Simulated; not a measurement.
Consider the redistribution: `[OH][SnH2][SeH]` + `CSC#[C][AlH2]` → `CSC#C[SeH]` + `[OH][SnH2][AlH2]`.

Computed with an electronic-structure code on PBE0-D4/def2-TZVP structures; ΔE is electronic, products minus reactants. CBS: MP2 limit from def2 TZ/QZ plus the TZ coupled-cluster correction, frozen cores. Functionals use def2-TZVPP. Elements past krypton have def2 core potentials. For Se, Sn outer-core shells are correlated without core-valence functions, which leaves a few kJ/mol of doubt a bond. Scalar relativity is left out up to krypton. Each species was taken in one conformer, which may not be the lowest.

`[OH][SnH2][SeH]`:

Z-matrix (Å, degrees):
```
Sn
Se 1 2.526
O 1 1.964 2 108.8
H 1 1.698 2 113.0 3 113.8
H 1 1.706 2 106.2 3 -118.3
H 2 1.469 1 91.6 3 -67.9
H 3 0.960 1 112.5 2 -42.2
```

`CSC#[C][AlH2]`:

```xyz
10

C     2.175    0.637    0.915
S     1.037    1.732    0.033
C    -0.216    0.694   -0.304
C    -1.166   -0.028   -0.578
Al   -2.629   -1.149   -0.998
H     2.486   -0.184    0.270
H     1.708    0.257    1.821
H     3.040    1.248    1.175
H    -2.577   -2.664   -0.546
H    -3.858   -0.543   -1.787
```

`CSC#C[SeH]`:

Cartesian coordinates in Å:
```
C -1.624 0.586 -0.972
S -0.991 1.121 0.636
C 0.310 0.110 0.843
C 1.288 -0.583 1.049
Se 2.606 -1.754 1.446
H -1.926 -0.459 -0.933
H -0.874 0.740 -1.746
H -2.495 1.211 -1.176
H 3.707 -0.971 0.854
```

`[OH][SnH2][AlH2]`:

Cartesian coordinates in Å:
```
O -1.883 1.030 -0.274
Sn -0.220 0.168 -0.933
Al 1.301 -0.501 1.160
H -2.364 0.480 0.348
H -0.709 -1.155 -1.919
H 0.393 1.388 -1.961
H 0.608 -0.742 2.568
H 2.872 -0.668 1.012
```

CCSD(T)/CBS gives +1.67 eV.

Problem. Another level gave +1.59 eV. Which?
A. ωB97M-V/def2-TZVPP
B. HF/def2-TZVPP
C. PBE/def2-TZVPP
D. CCSD(T)/def2-TZVPP

Solution. D. CCSD(T)/def2-TZVPP 1.59, HF/def2-TZVPP 1.78, PBE 1.43, ωB97M-V 1.64 eV.

Largest T1 diagnostic among the species: 0.014.

In def2-TZVPP, CCSD(T) changes the Hartree–Fock value by −0.19 eV (the triples alone add −0.01 eV) and MP2 changes it by −0.15 eV. From PBE to PBE0 (25 % exact exchange), in def2-TZVPP and without D4, ΔE moves by +0.07 eV.

CCSD(T)/CBS has its own doubt, a few kJ/mol and more with outer-core shells, so smaller differences from it don't rank the levels.

Wall times of runs on species here (7 to 10 atoms): PBE0-D4/def2-TZVPP single point (4 runs), 2.7 to 3.4 s each; B97M-V/def2-TZVPP single point (3 runs), 9.5 to 11 s each; wB97M-V/def2-TZVPP single point (4 runs), 10 to 16 s each; PBE0-D4/def2-TZVP relaxation (4 runs), 17 s to 2.1 min each; CCSD(T)/def2-TZVPP single point (4 runs), 84 s to 2.9 min each; PBE0-D4/def2-TZVP vibrational analysis (3 runs), 2 to 2.4 min each. They ran on 2 to 4 threads of Arm Neoverse V1 (where recorded). Some hosts were shared, so the times are rough. The program was a development build.
